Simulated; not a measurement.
Db0.5+, 104.5 electrons, occupied as [Rn] 5f14 6d3.5 7s1 (fractional occupations, a model configuration).

All-electron calculation, scalar-relativistic Kohn-Sham, r2SCAN, spin-unpolarised, spherical densities, finite nucleus; meta-GGA in the generalised Kohn-Sham scheme; Fermi nuclear charge, rms radius 5.96 fm (estimated from 0.836 A^(1/3) + 0.57 fm). Program: a radial shooting solver on a logarithmic mesh with Libxc functionals.

Energy parts (hartree):
part                        energy
total                  -39452.8963
kinetic                 49661.3680
electron-nucleus      -102852.6122
Hartree                 14341.4907
exchange-correlation     -603.1428

Orbitals (lengths in bohr, moments of r in powers of bohr; <r^-3> diverges for s and p1/2):
| orbital | occ. | eigenvalue (hartree) | <r^-3> | <r> | <r^4> |
|---|---|---|---|---|---|
| 1s | 2 | -5945.974 | - | 0.01105 | 9.320e-08 |
| 2s | 2 | -1175.117 | - | 0.04633 | 0.00001185 |
| 2p | 6 | -920.8899 | 85420 | 0.04520 | 0.00001277 |
| 3s | 2 | -309.6160 | - | 0.1202 | 0.0004174 |
| 3p | 6 | -240.8716 | 21900 | 0.1278 | 0.0005657 |
| 3d | 10 | -193.0909 | 2101 | 0.1173 | 0.0004489 |
| 4s | 2 | -85.32418 | - | 0.2571 | 0.007924 |
| 4p | 6 | -62.95834 | 6172 | 0.2832 | 0.01199 |
| 4d | 10 | -44.65989 | 553.7 | 0.2925 | 0.01467 |
| 4f | 14 | -26.79498 | 128.7 | 0.2806 | 0.01417 |
| 5s | 2 | -20.56897 | - | 0.5173 | 0.1243 |
| 5p | 6 | -13.33774 | 1638 | 0.5904 | 0.2163 |
| 5d | 10 | -6.89701 | 126.6 | 0.6750 | 0.3983 |
| 5f | 14 | -0.98872 | 18.07 | 0.8984 | 1.817 |
| 6s | 2 | -3.24437 | - | 1.115 | 2.770 |
| 6p | 6 | -1.50391 | 263.5 | 1.416 | 7.711 |
| 6d | 3.5 | -0.21351 | 7.718 | 2.464 | 104.8 |
| 7s | 1 | -0.33797 | - | 3.069 | 173.8 |

The highest occupied level is 6d at -5.810 eV. Summed over all electrons, <r^2> = 77.37 bohr^2, which gives a Langevin (diamagnetic) susceptibility term of -61.3 x 10^-6 cm^3/mol.

Cost: the run behind this took 0.38 s (wall time) on one thread (processor not recorded).
